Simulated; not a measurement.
Ideal-gas functions of AlH$_{3}$O$_{3}$ (`[OH][Al]([OH])[OH]`) at 400 K and 1 bar, from a frequency run at PBE0-D4/def2-TZVP.

Molar mass 78.0 g/mol, point group C3h (symmetry number 3), electronic degeneracy 1, moments of inertia 76.758, 76.765, 153.522 u Å². Harmonic wavenumbers (cm⁻¹, unscaled): 223, 223, 283, 325, 354, 354, 639, 654, 654, 714, 946, 946, 3965, 3965, 3966.

Use S(trans) = R[1.5 ln M + 2.5 ln T − 1.1517]; rotational temperatures θ = 24.2544 K / I; S(rot) = R[ln(√π/σ · √(T³/θAθBθC)) + 1.5]; for each mode x = 1.438777 ν̃/T, S = R[x/(eˣ − 1) − ln(1 − e⁻ˣ)] and H = RT x/(eˣ − 1); 1 cm⁻¹ = 0.0119627 kJ/mol; R = 8.31446 J/(mol·K).

By hand: the entropy, in J/(mol·K).

Translation 169.3. Rotation: θ = 0.316, 0.316, 0.158 K, giving 100.1. Vibration, mode by mode: 10.37, 10.37, 8.52, 7.47, 6.85, 6.85, 3.01, 2.89, 2.89, 2.44, 1.26, 1.26, 0.00, 0.00, 0.00, in all 64.2. Electronic 0.0. Sum 333.6 J/(mol·K).

By hand: H − E and G − E in kJ/mol, counted from the electronic energy.

Zero-point energy ½ × 18211 × 0.0119627 = 108.9; thermal vibration 15.3; translation, rotation and pV give 4 RT = 13.3. H − E = 137.5 kJ/mol, and G − E = 137.5 − 400 × 333.6/1000 = 4.1 kJ/mol.

Vibration gives 19 % of the entropy. The sum counts one conformer and one mirror image; others add a mixing term.

Wall-clock times of runs on this molecule (7 atoms): PBE0-D4/def2-TZVP relaxation, 7.5 s; PBE0-D4/def2-TZVP vibrational analysis, 31 s. They ran on 4 threads of Intel Xeon Platinum 8375C. The hosts were shared, and the program was a development build.
